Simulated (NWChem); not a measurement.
System: C4H4BN; SMILES C#CB1C=NC1

```xyz
10

C      0.0548    -2.7607     0.1990
C      0.0265    -1.5610    -0.0123
B     -0.0209    -0.0775    -0.3295
C      1.0438     1.0200    -0.2191
N      0.1760     1.6788     0.4924
C     -1.0835     1.0524    -0.0175
H      0.0793    -3.8196     0.3876
H      2.1173     1.2415    -0.2108
H     -1.4689     1.6335    -0.8639
H     -1.8648     0.9149     0.7442
```
Atoms are numbered in this order, from 1.

Computed with NWChem. Pople sets run with spherical d functions. The geometry was optimised at PBE0/def2-SVP. GIAO values for the isolated, static molecule; σ is the absolute isotropic shielding, δ = σ(reference) − σ with the isolated reference molecule computed at the same levels (13C: tetramethylsilane, 1H: tetramethylsilane, 15N: ammonia).

For level LDA (Slater exchange, VWN5)/pcSseg-1:

δ C2 (ppm): 96.1
δ C4 (ppm): 230.6
δ C6 (ppm): 71.7
δ H7 (ppm): 3.17
δ H8 (ppm): 9.71
δ H10 (ppm): 3.70

**Question.** How do the values read with level Hartree-Fock/6-31G* instead?

**Answer.** 
| Property | Value |
|---|---|
| δ C2 (ppm) | 70.7 |
| δ C4 (ppm) | 214.7 |
| δ C6 (ppm) | 53.4 |
| δ H7 (ppm) | 3.76 |
| δ H8 (ppm) | 10.48 |
| δ H10 (ppm) | 3.50 |
